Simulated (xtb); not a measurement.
The xtb input:
```
$ xtb mol.xyz --gfn 2 --vomega --json

# file mol.xyz
14

F     -1.00354142     0.00100263     1.62950894
C     -1.37109201     0.14645723     0.29411066
C     -0.73841117     1.39040680    -0.25832650
C      0.57416672     1.45491467    -0.44343483
Si     1.53568041    -0.14497187    -0.18404797
O      0.43074764    -1.27250671    -0.59727436
C     -0.94305773    -1.13105788    -0.43766915
H     -2.46586536     0.21025816     0.29697588
H     -1.40591909     2.22048501    -0.45152477
H      1.01436734     2.36848077    -0.81282138
H      2.57119923    -0.36096550    -1.18321599
H      1.96797939    -0.27353041     1.20627748
H     -1.31210798    -1.99107561     0.13468197
H     -1.41292255    -1.13734113    -1.42916808
```

Task: What does this run give for the vertical electron affinity (with the method's empirical shift), vertical ionisation energy (with the method's empirical shift)?

Result: 
The vertical electron affinity (with the method's empirical shift) is -1.53 eV. The vertical ionisation energy (with the method's empirical shift) is 8.79 eV.
